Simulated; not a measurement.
Values are calculated unless marked as measured or tabulated.
Ac35+, configuration [Kr] 4d10 4f8.

Code: a radial shooting solver on a logarithmic mesh with Libxc functionals. Model: non-relativistic Kohn-Sham, LDA (Slater exchange, Perdew-Wang correlation), spin-unpolarised, spherical densities, point nucleus; relativity is left out, which matters for an element this heavy.

Energy parts (eV):
total: -627860.79
kinetic: 627723.35
electron-nucleus: -1421770.55
Hartree: 175787.90
exchange-correlation: -9601.49

Orbitals (lengths in bohr, moments of r in powers of bohr; r(max) is where P^2 peaks):
| orbital | occ. | eigenvalue (eV) | <r^4> | <r> | r(max) |
|---|---|---|---|---|---|
| 1s | 2 | -94923.59 | 3.754e-07 | 0.01700 | 0.01129 |
| 2s | 2 | -17350.88 | 0.00005903 | 0.07124 | 0.06114 |
| 2p | 6 | -16811.78 | 0.00003664 | 0.06008 | 0.04731 |
| 3s | 2 | -5209.887 | 0.001886 | 0.1772 | 0.1654 |
| 3p | 6 | -4949.532 | 0.001638 | 0.1681 | 0.1550 |
| 3d | 10 | -4463.043 | 0.001050 | 0.1459 | 0.1209 |
| 4s | 2 | -2086.529 | 0.03204 | 0.3675 | 0.3551 |
| 4p | 6 | -1967.218 | 0.03226 | 0.3653 | 0.3511 |
| 4d | 10 | -1747.036 | 0.03158 | 0.3572 | 0.3365 |
| 4f | 8 | -1451.726 | 0.02650 | 0.3337 | 0.2804 |

The highest occupied level is 4f at -1451.7 eV. For comparison, the ionisation energy in NIST's Atomic Spectra Database is 1460 eV (theoretical). In exact Kohn-Sham theory the highest level is minus the ionisation energy, but local and semilocal functionals leave it too shallow, through self-interaction and a potential that decays too fast; potentials with the right tail come closer. Summed over all electrons, <r^2> = 4.240 bohr^2, which gives a Langevin (diamagnetic) susceptibility term of -3.36 x 10^-6 cm^3/mol. The electron density at the nucleus is 5.071e+05 e/bohr^3. Virial ratio -V/T = 2.00022. The density falls to 0.001 e/bohr^3 at r = 1.07 bohr.

Beside tabulated values, note that spin-unpolarised runs miss the spin-polarisation part of the exchange energy of open shells.

Cost: the run behind this took 0.12 s (wall time) on one thread (processor not recorded).
